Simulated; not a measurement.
Values are calculated unless marked as measured or tabulated.
Species: Cm XXXVIII. Configuration: [Kr] 4d10 4f13. Code: a radial shooting solver on a logarithmic mesh with Libxc functionals. Model: Dirac Kohn-Sham, PBE, spin-unpolarised, spherical densities, finite nucleus; open shells fill j = l - 1/2 first; Fermi nuclear charge, rms radius 5.8153 fm.

Radial electron density D(r) = 4 pi r^2 rho(r):

```
   r/bohr * D(r) (the largest magnitude, 186, reaches the edge; | marks zero)
 0.001217 |          *
 0.001373 |            *
 0.001547 |             *
 0.001745 |               *
 0.001967 |                  *
 0.002236 |                    *
 0.002521 |                       *
 0.002842 |                          *
 0.003205 |                             *
 0.003613 |                                *
 0.004074 |                                  *
 0.004593 |                                     *
 0.005179 |                                       *
 0.005886 |                                          *
 0.006637 |                                           *
 0.007483 |                                            *
 0.008437 |                                            *
 0.009513 |                                           *
  0.01073 |                                          *
  0.01209 |                                         *
  0.01363 |                                       *
   0.0155 |                                      *
  0.01747 |                                      *
   0.0197 |                                       *
  0.02221 |                                         *
  0.02504 |                                            *
  0.02824 |                                               *
  0.03184 |                                                   *
   0.0359 |                                                     *
   0.0408 |                                                      *
    0.046 |                                                     *
  0.05186 |                                                 *
  0.05848 |                                              *
  0.06593 |                                            *
  0.07434 |                                            *
  0.08382 |                                              *
   0.0945 |                                                  *
   0.1074 |                                                    *
   0.1211 |                                                    *
   0.1365 |                                               *
    0.154 |                                         *
   0.1736 |                                   *
   0.1957 |                                *
   0.2207 |                                 *
   0.2488 |                                   *
   0.2828 |                                    *
   0.3188 |                                 *
   0.3595 |                           *
   0.4053 |                   *
    0.457 |           *
   0.5152 |     *
   0.5809 |  *
    0.655 |*
   0.7444 *
   0.8394 *
   0.9464 *
    1.067 *
```

D(r) has 4 maxima, at r = 0.00811, 0.0398, 0.112, 0.276 bohr, and minima at 0.0171, 0.0703, 0.202 bohr, inside which lie 2.10, 10.87, 30.62 electrons.

Time and hardware: the run behind this took 0.11 s on one thread (processor not recorded).
